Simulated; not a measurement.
Reactions of C6H14S, SMILES `CCCCSCC`.

Program: an electronic-structure code. Geometries: PBE0-D4/def2-TZVP. ΔE: electronic, gas phase. CCSD(T)/CBS is the MP2 limit (def2-TZVPP, def2-QZVPP) plus CCSD(T) − MP2 in def2-TZVPP, frozen cores. This one scheme is used for every species, atoms too. For atomizations the MP2-based limit and the directly extrapolated one differ by several kJ/mol either way, and by 10 to 25 for some Ge, Se and Sn compounds, so smaller differences from it don't rank the levels. Functionals use def2-TZVPP. B3LYP here is the variant with VWN-RPA as its local correlation; programs differ in this. Open shells (•) are unrestricted, without spin–orbit coupling. Spin–orbit coupling would lower the free atoms: a little for C, S. Each species was taken in one conformer, which may not be the lowest.

```csv
reaction,CCSD(T)/CBS(def2) (kcal/mol)
`CCCCSCC` + `O[SiH3]` → `CCCO[SiH3]` + `CCSC`,10.7
`CCCCSCC` + `CC(C)N` → `CCCCNC(C)C` + `CCS`,7.4
`CCCCSCC` + `CN[SiH3]` → `CN(C)[SiH3]` + `CCCCSC`,6.9
`CCCCSCC` + `C=CS` → `C=CSCC` + `CCCCS`,-2.3
`CCCCSCC` + H₂S → `CCCCS` + `CCS`,?
`CCCCSCC` → `CCCCSC` + `[CH2]` (triplet),104.4
`CCCCSCC` + H₂S → `CCSCS` + `CCC`,4.1
`CCCCSCC` + `COC=O` → `CCC(=O)OC` + `CCSCC`,-7.3
`CCCCSCC` + `BC[SiH3]` → `CCBC[SiH3]` + `CCCCS`,?
`CCCCSCC` → 6 C• + 14 H• + S•,?
```

**Question.** Fill in the missing values. (Best estimate.)

**Answer.** Computed: `CCCCSCC` + H₂S → `CCCCS` + `CCS`: +1.4 kcal/mol; `CCCCSCC` + `BC[SiH3]` → `CCBC[SiH3]` + `CCCCS`: -10.8 kcal/mol; `CCCCSCC` → 6 C• + 14 H• + S•: +1946.9 kcal/mol.

Largest T1 diagnostic: 0.015, for `COC=O`.

Wall-clock times of runs on species here (3 to 25 atoms): PBE0-D4/def2-TZVPP single point (22 runs), 0.25 to 15 s each on 2 to 4 threads, plus one NVIDIA H100 GPU for 4 of the runs; PBE0-D4/def2-TZVP vibrational analysis (16 runs), 1.9 s to 5.3 min each on 2 to 4 threads, plus one NVIDIA H100 GPU for one of the runs. They ran on various AMD EPYC, Arm Neoverse and Intel Xeon processors (where recorded). Some hosts and some GPUs were shared with other jobs. The program was a development build.
